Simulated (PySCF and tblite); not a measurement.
Values are calculated unless marked as measured or tabulated.
4 constitutional isomers of C₅H₈O₄:

| isomer | SMILES |
| --- | --- |
| A | [CH2:1]=[C:2]([O:3][CH3:4])[O:5][C:6](=[O:7])[O:8][CH3:9] |
| B | [CH3:1][O:2][CH2:3][CH2:4][C:5](=[O:6])[O:7][CH:8]=[O:9] |
| C | [CH3:1][O:2][C:3](=[O:4])[CH2:5][O:6][C:7]([CH3:8])=[O:9] |
| D | [CH3:1][O:2][C:3](=[O:4])[CH2:5][C:6](=[O:7])[O:8][CH3:9] |

Protocol: conformer search, at most 4 conformers an isomer, GFN2-xTB geometries, energies CAM-B3LYP/pcSseg-1 (IEF-PCM, chloroform) (D3(BJ) added where defined), GIAO shieldings CAM-B3LYP/pcSseg-1 (IEF-PCM, chloroform), weights at 298.15 K with GFN2-xTB thermal terms. Programs: PySCF with density fitting and tblite.

Problem. What shifts does each isomer give (ppm; of two unlike H on one atom, a is the less shielded)?

Solution. 
A: ¹H (against TMS): 4.20 (H1a, 1H), 4.09 (H9, 3H), 3.96 (H4, 3H), 3.86 (H1b, 1H). ¹³C (against TMS): 174.8 (C2), 165.5 (C6), 75.8 (C1), 58.5 (C9), 58.3 (C4).

B: ¹H (against TMS): 8.10 (H8, 1H), 3.82 (H3, 2H), 3.68 (H1, 3H), 2.80 (H4, 2H). ¹³C (against TMS): 180.5 (C5), 165.9 (C8), 74.5 (C3), 62.6 (C1), 41.4 (C4).

C: ¹H (against TMS): 4.83 (H5, 2H), 4.09 (H1, 3H), 2.33 (H8, 3H). ¹³C (against TMS): 185.0 (C7), 182.4 (C3), 68.0 (C5), 55.4 (C1), 24.5 (C8).

D: ¹H (against TMS): 4.01 (H1/H9, 6H), 3.44 (H5, 2H). ¹³C (against TMS): 180.6 (C3/C6), 56.0 (C1/C9), 49.6 (C5).

The conformer set may be incomplete (the search or the number kept was capped). Shifts are unscaled: against experiment ¹³C can be off by 15 ppm or more and ¹H by 0.8 ppm. At least one structure keeps an imaginary mode at the tight-binding level.

The run behind this (17 atoms in its input) took 15 min of wall time on one thread of Arm Neoverse V1, with a peak memory of 1.1 GiB. The host was shared, so the time is rough.
